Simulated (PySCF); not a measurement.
**Adiabatic ionisation energy: calculation against experiment**

Energies: ωB97X-D3(BJ)/ma-def2-SVP (PySCF, density fitting, integration grid level 2) on PBE0-D3(BJ)/def2-SVP structures. The prefix ma- adds one diffuse s and one diffuse p function on all atoms but H. Zero-point energies come from unscaled GFN2-xTB harmonic frequencies. These were taken at the GFN2-xTB minima.

| molecule | computed / eV | measured / eV | difference |
| --- | --- | --- | --- |
| N-methyldiphenylamine, `CN(c1ccccc1)c1ccccc1` (C13H13N) | 7.11 | 6.94 | 0.17 |
| `CP(C)c1ccccc1` (C8H11P) | 7.48 | 7.70 | -0.21 |
| `CC(C)Sc1ccccc1` (C9H12S) | 7.92 | 7.90 | 0.02 |
| 9-fluorenone, `O=C1c2ccccc2-c2ccccc21` (C13H8O) | 8.33 | 8.36 | -0.03 |
| 1,4-cyclohexadiene, `C1=CCC=CC1` (C6H8) | 8.65 | 8.82 | -0.17 |
| di-tert-butyl ether, `CC(C)(C)OC(C)(C)C` (C8H18O) | 8.85 | 8.88 | -0.03 |
| hexamethyldisiloxane, `C[Si](C)(C)O[Si](C)(C)C` (C6H18OSi2) | 9.48 | 9.64 | -0.16 |
| phthalic anhydride, `O=C1OC(=O)c2ccccc21` (C8H4O3) | 10.24 | 10.10 | 0.14 |

Measured values: NIST Chemistry WebBook, evaluated or the median of agreeing entries. Mean signed difference -0.03 eV, mean absolute 0.12 eV, over these rows.

Problem. What do calculation and experiment give for 1-vinylnaphthalene, `C=Cc1cccc2ccccc12` (C12H10)?

Solution. Computed 7.73 eV, measured 7.70 eV.

Differences come from unrounded values, so a last digit can differ from that of the printed terms.

Cost: 9 timed runs behind this (inputs of 14 to 27 atoms) needed 3.9 to 37 min of wall time each (median 12 min), on one thread of various Arm Neoverse and Intel Xeon processors. The hosts were shared, so the times are rough.
